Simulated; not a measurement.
BFO, charge +1, sextet, geometry from GFN2-xTB of the parent state (a state made from the parent by changing its charge; the spin is typed, not shown lowest).

The input:
Input:
```yaml
crystal:
  periodic: [false, false, false]
  atoms:
    - {symbol: F, position_ang: [-0.00000000, -0.00000000, -1.18647100]}
    - {symbol: B, position_ang: [0.00000000, 0.00000000, 0.07261760]}
    - {symbol: O, position_ang: [0.00000000, 0.00000000, 1.28939388]}
basis:
  gaussian:
    orbitals: cc-pVDZ
total_charge: 1
magnetization: {spin_polarized: true, initial_magnetization: 5}
correlation: {method: mp2}
```

Problem. What does this run give for the SCF-reference <S^2>, number of basis functions, MP2 correlation energy, total energy?

Solution. 
```json
{
  "SCF-reference <S^2>": "8.760",
  "number_of_basis_functions": "42",
  "MP2 correlation energy": "-0.2719 Eh",
  "total_energy": "-198.2884 Eh"
}
```
